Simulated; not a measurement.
`O[SiH2]BO[SiH3]` + `O[SiH2]/C=C/[SiH3]` → `O[SiH2]/C=C\[SiH2]O` + `[SiH3]BO[SiH3]`  (redistribution)

Computed with an electronic-structure code on PBE0-D4/def2-TZVP structures; ΔE is electronic, products minus reactants. CCSD(T)/CBS is the MP2 limit (def2-TZVPP, def2-QZVPP) plus CCSD(T) − MP2 in def2-TZVPP, frozen cores. Double bonds are as drawn, so ΔE can hold a change between cis and trans. DFT in def2-TZVPP. B3LYP here is the variant with VWN-RPA as its local correlation; programs differ in this. One conformer a species, not always the lowest.

Problem. Is it downhill or uphill in electronic energy at CCSD(T)/CBS, and by how much? (An estimate is asked.)

Solution. Computed: Downhill: ΔE = -18.3 kJ/mol.

Problem. What do these levels give: B3LYP-D4, ωB97X-V, PBE, r2SCAN, MP2/CBS(def2), CCSD/CBS(def2)? (Best estimate.)

Solution. Computed: B3LYP-D4 -22.7, ωB97X-V -18.9, PBE -18.6, r2SCAN -21.0, MP2/CBS(def2) -17.6, CCSD/CBS(def2) -15.7 kJ/mol.

Largest T1 diagnostic among the species: 0.014.

The D4 term adds −7.9 kJ/mol with B3LYP and −4.3 kJ/mol with PBE0; it sums over pairs of atoms, weighted by their polarisabilities, and B3LYP, whose exchange is more repulsive, gets the larger term. In def2-TZVPP, CCSD(T) changes the Hartree–Fock value by −14.0 kJ/mol (the triples alone add −2.6 kJ/mol) and MP2 changes it by −13.2 kJ/mol.

Wall-clock times of runs on species here: CCSD(T)/def2-TZVPP single point (4 runs), 21 s to 9.7 min each. They ran on 2 to 4 threads of various AMD EPYC and Arm Neoverse processors (where recorded), plus one NVIDIA H100 GPU for one of the runs. Some shared hosts and GPUs; development build.
